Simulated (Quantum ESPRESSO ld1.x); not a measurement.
All-electron atom: Th15+ in [Xe] 4f14 5d7. Method: Dirac Kohn-Sham, PBE, spin-unpolarised, spherical densities, point nucleus; open shells fill j = l - 1/2 first; computed with ld1.x of Quantum ESPRESSO 7.5.

Normalised radial functions P(r) = r R(r) (large component), r in bohr:

r,4f7/2,5d3/2,5d5/2
0.0005576,0.0000,0.0000,0.0000
0.0008386,0.0000,0.0000,0.0000
0.001251,0.0000,0.0001,0.0000
0.001881,0.0000,0.0003,0.0001
0.002807,0.0000,0.0007,0.0003
0.00422,0.0000,0.0017,0.0008
0.006347,0.0001,0.0044,0.0026
0.009468,0.0002,0.0113,0.0077
0.01424,0.0010,0.0294,0.0222
0.02141,0.0045,0.0728,0.0596
0.03194,0.0176,0.1628,0.1416
0.04804,0.0644,0.3188,0.2920
0.07166,0.2006,0.4811,0.4630
0.1078,0.5311,0.4428,0.4590
0.1621,1.0941,-0.0461,0.0087
0.2418,1.6220,-0.6591,-0.6241
0.3636,1.6243,-0.4449,-0.4961
0.5467,0.9941,0.6985,0.6152
0.8156,0.3353,1.2814,1.2706
1.227,0.0466,0.7064,0.7442
1.83,0.0019,0.1297,0.1452
2.752,0.0000,0.0048,0.0058

4f7/2: eigenvalue -580.40 eV, 0 radial nodes, <r> = 0.370 bohr, 90 % of the charge inside 0.575 bohr. 5d3/2: eigenvalue -332.58 eV, 2 radial nodes at r = 0.158, 0.433 bohr, <r> = 0.851 bohr, 90 % of the charge inside 1.22 bohr. 5d5/2: eigenvalue -324.46 eV, 2 radial nodes at r = 0.163, 0.445 bohr, <r> = 0.872 bohr, 90 % of the charge inside 1.25 bohr.

Timing: the run behind this took 1.4 s of wall time on one thread (processor not recorded).
